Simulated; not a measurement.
Values are calculated unless marked as measured or tabulated.
Question: Isoelectronic series with 85 electrons, each ion in its NIST ground configuration. Code: a radial shooting solver on a logarithmic mesh with Libxc functionals. Model: scalar-relativistic Kohn-Sham, PBE, spin-polarised, spherical densities, finite nucleus; open shells are filled with parallel spins first (spin-orbit coupling, left out, can overturn this in heavy ions); Fermi nuclear charge, rms radius of each element as measured or else 0.836 A^(1/3) + 0.57 fm. Total energies (hartree) and orbital eigenvalues (hartree) (* marks an orbital that is empty in some or all of the ions):

ion    configuration  E (hartree)   6p down*     6p up*    6s down
At          [Hg] 6p5  -22859.9425   -0.23351   -0.25495   -0.70064
Rn+         [Hg] 6p5  -23546.9582   -0.57314   -0.59743   -1.11843
Fr2+        [Hg] 6p5  -24247.4488   -0.97135   -0.99810   -1.59787
Ra3+        [Hg] 6p5  -24961.1417   -1.41962   -1.44856   -2.13013
Ac4+        [Hg] 6p5  -25688.4906   -1.91322   -1.94420   -2.71071
Th5+        [Hg] 6p5  -26428.8408   -2.44920   -2.48208   -3.33666
Pa6+        [Hg] 6p5  -27183.6461   -3.02546   -3.06016   -4.00647
U7+         [Hg] 6p5  -27951.3656   -3.64055   -3.67698   -4.71850
Np8+    [Hg] 5f1 6p4  -28734.0414   -4.19719   -4.29790   -5.35952
Am10+   [Hg] 5f3 6p2  -30341.2332   -5.42352   -5.58449   -6.75669
Cm11+   [Hg] 5f3 6p2  -31168.1907   -6.16687   -6.33126   -7.61177
Bk12+   [Hg] 5f3 6p2  -32009.6041   -6.94616   -7.11396   -8.50794
Cf13+   [Hg] 5f3 6p2  -32866.0131   -7.76084   -7.93205   -9.44497
Es14+   [Hg] 5f4 6p1  -33738.4399   -8.53233   -8.68275  -10.31728
Fm15+       [Hg] 5f5  -34626.6540   -9.33045   -9.45629  -11.22031
Md16+       [Hg] 5f5  -35530.7388  -10.24082  -10.36723  -12.26945
No17+       [Hg] 5f5  -36451.1080  -11.18554  -11.31265  -13.35974
Lr18+       [Hg] 5f5  -37387.5525  -12.16442  -12.29233  -14.49114

Estimate the row of Pu9+ ([Hg] 5f3 6p2).

Answer: E (hartree) -29529.6508; 6p down* -4.71678; 6p up* -4.87433; 6s down -5.94356.

Cost: 19 timed runs behind this took 0.27 to 0.3 s of wall time each (median 0.29 s), on one thread (processor not recorded).
